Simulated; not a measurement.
Rf100+, configuration [He] 2s2. Method: scalar-relativistic Kohn-Sham, LDA (Slater exchange, Perdew-Wang correlation), spin-polarised, spherical densities, point nucleus; computed with a radial shooting solver on a logarithmic mesh with Libxc functionals.

Unscreened Slater integrals over Kohn-Sham orbitals (eV). They are taken over the spin-up orbitals. Empty in this configuration: 2p.

\begin{tabular}{lr}
integral & value \\ \hline
F0(2s,2s) & 542.62 \\
F0(2s,1s) & 784.99 \\
G0(2s,1s) & 91.455 \\
F0(2s,2p) & 549.56 \\
G1(2s,2p) & 323.02 \\
F0(1s,1s) & 2371.8 \\
F0(1s,2p) & 778.26 \\
G1(1s,2p) & 145.52 \\
F0(2p,2p) & 566.49 \\
F2(2p,2p) & 265.61 \\
\end{tabular}

Run time: the calculation behind this took 0.07 s of wall time on one thread (processor not recorded).
